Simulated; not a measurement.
Reactions of `O[SiH2][Si](O)(F)F`.

Calculated with an electronic-structure code (gas phase, PBE0-D4/def2-TZVP geometries, no zero-point term in ΔE). CCSD(T)/CBS adds triple-zeta CCSD(T) − MP2 to the extrapolated MP2 energy (def2 sets, frozen cores). This one scheme is used for every species, atoms too. DFT in def2-TZVPP. No spin–orbit coupling; open shells (•) take unrestricted orbitals. Spin–orbit coupling would lower the free atoms: a little for Cl. One conformer a species, not always the lowest.

| reaction | PBE-D4 (kJ/mol) | CCSD(T)/CBS(def2) (kJ/mol) |
| --- | --- | --- |
| `O[SiH2][Si](O)(F)F` + `O[SiH](F)N[SiH3]` → `O[SiH](F)N[Si](O)(F)F` + `O[SiH2][SiH3]` | -40 | -41 |
| `O[SiH2][Si](O)(F)F` → `O[SiH2]F` + `O[Si]F` | 127 | 123 |
| `O[SiH2][Si](O)(F)F` + `C=C[SiH](O)O` → `O[SiH2]/C=C\[SiH](O)O` + `O[SiH](F)F` | -14 | -25 |
| `O[SiH2][Si](O)(F)F` + `CO[SiH2]P` → `CO[Si](O)(F)F` + `O[SiH2][SiH2]P` | -37 | -45 |
| `O[SiH2][Si](O)(F)F` + `B[SiH2]B` → `O[Si](F)(F)[SiH3]` + `B[SiH2]BO` | -80 | -65 |
| `O[SiH2][Si](O)(F)F` + `N[SiH](O)F` → `O[SiH](F)N[Si](O)(F)F` + silanol | -76 | -100 |
| `O[SiH2][Si](O)(F)F` + H–F → `O[Si](F)(F)F` + silanol | -137 | -166 |
| `O[SiH2][Si](O)(F)F` → `O[Si@H](F)[Si@H](O)F` | 14 | 17 |
| `O[SiH2][Si](O)(F)F` + `F[C](F)F`• → `O[SiH][Si](O)(F)F`• + trifluoromethane | -83 | -82 |
| `O[SiH2][Si](O)(F)F` + Cl• → `O[SiH][Si](O)(F)F`• + HCl | -80 | -53 |

Largest T1 diagnostic: 0.016, for `B[SiH2]BO`.

Wall-clock times of runs on species here: PBE0-D4/def2-TZVP vibrational analysis (17 runs), 1.2 s to 3.2 min each. They ran on 2 to 4 threads of various AMD EPYC, Arm Neoverse and Intel Xeon processors (where recorded), plus one NVIDIA H100 GPU for one of the runs. Some shared hosts and GPUs; development build.
